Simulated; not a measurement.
C$_{4}$H$_{7}$O, charge -1, singlet, at a GFN2-xTB geometry of the parent state (a state made from the parent by changing its charge) (a gas-phase anion, which may not be bound at this level); MP2/6-31G* in the program.

The program was given this input:
Input:
```yaml
crystal:
  periodic: [false, false, false]
  atoms:
    - {symbol: C, position_ang: [0.39615140, -1.17435019, -0.08488802]}
    - {symbol: C, position_ang: [1.24097810, -0.03210821, 0.32662047]}
    - {symbol: C, position_ang: [0.19419249, 1.08466725, 0.46820673]}
    - {symbol: O, position_ang: [-0.88767801, 0.72850739, -0.37076340]}
    - {symbol: C, position_ang: [-0.95889722, -0.68402581, -0.41439081]}
    - {symbol: H, position_ang: [0.71474834, -2.19101429, -0.17726762]}
    - {symbol: H, position_ang: [1.78917659, -0.20931134, 1.25589251]}
    - {symbol: H, position_ang: [1.98423700, 0.21871540, -0.44345930]}
    - {symbol: H, position_ang: [0.54855254, 2.06541774, 0.14884975]}
    - {symbol: H, position_ang: [-0.14825554, 1.15023996, 1.51220609]}
    - {symbol: H, position_ang: [-1.30758986, -0.97637199, -1.41435287]}
    - {symbol: H, position_ang: [-1.71399345, -1.05083300, 0.31094843]}
basis:
  gaussian:
    orbitals: 6-31G*
total_charge: -1
magnetization: {spin_polarized: false}
correlation: {method: mp2}
```

What the program printed (banner, timings and long lists left out):

```
Functional definition: HF
935 factors; integrals over basis functions are off by at most 7.1e-4 eV
mean field evaluation 1: about -6262.4837 eV, gradient 3.2e1 eV
mean field evaluation 2: about -6262.4859 eV, gradient 3.2e1 eV
mean field evaluation 4: about -6265.3641 eV, gradient 3.4e0 eV
mean field evaluation 8: about -6265.4013 eV, gradient 2.0e-4 eV
mean field -6265.40130468 eV, -230.2492511056 hartree, gradient 1.4e-6 eV, S^2 0.000000; 0 other end points of the search recorded, 0 dependent functions left out
5 core orbitals not correlated
reference -6265.40130468 eV, -230.2492511056 hartree; 15, 15 occupied and 69, 69 virtual orbitals, 935 factors
second order -19.06941886 eV of doubles, -0.00000000 eV of singles
Total energy: -6284.47072354 eV, -230.9500393230 hartree
```
